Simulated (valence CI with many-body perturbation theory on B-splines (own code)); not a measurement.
## Level structure of Fl⁸²⁺

Computed by configuration interaction combined with many-body perturbation theory (CI+MBPT): four valence electrons over a frozen Dirac-Fock core [Ar] 3d10, a basis of 9 s, 9 p, 8 d, 6 f, 3 g, 1 h functions for each j, with the one-electron correlation potential Σ1, the two-electron term Σ2, the three-electron term Σ3, Breit, model QED; selected CI, second order for the rest, scaled by the run's own slope (own B-spline code, finite nucleus).

The last digits are not significant, and no measured levels were compared; by estimate large intervals hold to a few tenths of a per cent, small ones and those within an open d or f shell to about a per cent. The start configuration was taken from a lighter ion of the sequence.

Levels 1 to 33 of 33, with energies above the lowest level, (4s^2 4p1/2^2) J=0. "Leading %" is the weight of the configuration and term that name the level; weights of strongly mixed levels are sums over their largest components and can fall short, so below about 35 % the name and the second component can differ from the true leading terms, or belong to a minority configuration. In the jj column 3d3/2^4 stands for four electrons in 3d with j = 3/2.

```csv
No.,Configuration,Term,J,E (eV),Leading %,g,Second component,Leading jj
1,4s²4p²,³P,0,0.0,67,,33 % 4s²4p² ¹S,4s^2 4p1/2^2 (100 %)
2,4s²4p²,³P,1,1055.8,100,1.488,,4s^2 4p1/2 4p3/2 (100 %)
3,4s²4p²,¹D,2,1062.7,66,1.152,34 % 4s²4p² ³P,4s^2 4p1/2 4p3/2 (100 %)
4,4s4p³,³P°,2,1271.2,49,1.493,24 % 4s4p³ ⁵S°,4s 4p1/2^2 4p3/2 (99 %)
5,4s4p³,¹P°,1,1295.9,30,1.122,28 % 4s4p³ ³D°,4s 4p1/2^2 4p3/2 (95 %)
6,4s²4p4d,³F°,2,1358.5,75,0.748,20 % 4s²4p4d ¹D°,4s^2 4p1/2 4d3/2 (100 %)
7,4s²4p4d,³D°,1,1394.7,48,0.837,31 % 4s²4p4d ¹P°,4s^2 4p1/2 4d3/2 (95 %)
8,4s²4p4d,³P°,2,1563.3,48,1.278,35 % 4s²4p4d ³D°,4s^2 4p1/2 4d5/2 (99 %)
9,4s²4p4d,³F°,3,1566.0,47,1.097,31 % 4s²4p4d ¹F°,4s^2 4p1/2 4d5/2 (100 %)
10,4s4p²4d,³D,1,1576.3,48,0.473,33 % 4s4p²4d ⁵F,4s 4p1/2^2 4d3/2 (100 %)
11,4s4p²4d,³D,2,1584.2,30,1.097,15 % 4s4p²4d ³F,4s 4p1/2^2 4d3/2 (99 %)
12,4s4p²4d,³D,3,1776.4,39,1.323,16 % 4s4p²4d ⁵D,4s 4p1/2^2 4d5/2 (99 %)
13,4s4p²4d,³D,2,1791.2,26,1.040,23 % 4s4p²4d ³F,4s 4p1/2^2 4d5/2 (99 %)
14,4s²4p4f,³G,3,1879.1,73,0.810,19 % 4s²4p4f ¹F,4s^2 4p1/2 4f5/2 (100 %)
15,4s²4p4f,³F,2,1892.1,45,0.876,32 % 4s²4p4f ¹D,4s^2 4p1/2 4f5/2 (99 %)
16,4s²4p4f,³D,3,1947.2,53,1.191,30 % 4s²4p4f ³F,4s^2 4p1/2 4f7/2 (99 %)
17,4s²4p4f,³G,4,1948.2,42,1.070,32 % 4s²4p4f ¹G,4s^2 4p1/2 4f7/2 (100 %)
18,4s4p²4f,³F°,2,2097.6,47,0.647,30 % 4s4p²4f ⁵G°,4s 4p1/2^2 4f5/2 (100 %)
19,4s4p²4f,³F°,3,2101.0,30,1.044,15 % 4s4p²4f ³G°,4s 4p1/2^2 4f5/2 (99 %)
20,4s²4p²,³P,2,2125.5,66,1.316,34 % 4s²4p² ¹D,4s^2 4p3/2^2 (99 %)
21,4s²4p²,¹S,0,2141.8,67,,32 % 4s²4p² ³P,4s^2 4p3/2^2 (99 %)
22,4s4p²4f,³F°,4,2162.1,40,1.241,17 % 4s4p²4f ⁵D°,4s 4p1/2^2 4f7/2 (100 %)
23,4s4p²4f,³F°,3,2169.6,26,1.013,22 % 4s4p²4f ³G°,4s 4p1/2^2 4f7/2 (99 %)
24,4s4p³,³D°,2,2316.3,50,1.546,48 % 4s4p³ ⁵S°,4s 4p1/2 4p3/2^2 (99 %)
25,4s4p³,³D°,3,2334.1,98,1.314,,4s 4p1/2 4p3/2^2 (98 %)
26,4s4p³,³P°,0,2342.7,95,,4 % 4s²4p4d ³P°,4s 4p1/2 4p3/2^2 (95 %)
27,4s4p³,³P°,1,2358.8,34,1.302,26 % 4s4p³ ³S°,4s 4p1/2 4p3/2^2 (96 %)
28,4s4p³,¹D°,2,2359.4,71,1.084,14 % 4s4p³ ³D°,4s 4p1/2 4p3/2^2 (93 %)
29,4s4p³,³P°,1,2362.6,32,1.323,28 % 4s4p³ ³S°,4s 4p1/2 4p3/2^2 (99 %)
30,4s²4p4d,³D°,2,2444.8,49,1.048,20 % 4s²4p4d ¹D°,4s^2 4p3/2 4d3/2 (92 %)
31,4s²4p4d,³F°,3,2447.1,51,1.062,38 % 4s²4p4d ¹F°,4s^2 4p3/2 4d3/2 (98 %)
32,4s²4p4d,³P°,0,2448.6,95,,4 % 4s4p³ ³P°,4s^2 4p3/2 4d3/2 (95 %)
33,4s²4p4d,³P°,1,2448.7,53,1.076,37 % 4s²4p4d ³D°,4s^2 4p3/2 4d3/2 (96 %)
```

The ionisation energy to 4s²4p ²P°1/2 of the next ion comes out as 8081.8 eV. All 33 levels together are meant to be complete up to 2545.0 eV.

Run time: the run behind this needed 44 s of wall time on one thread of Arm Neoverse V1. The host was shared with other jobs, which can slow a run.
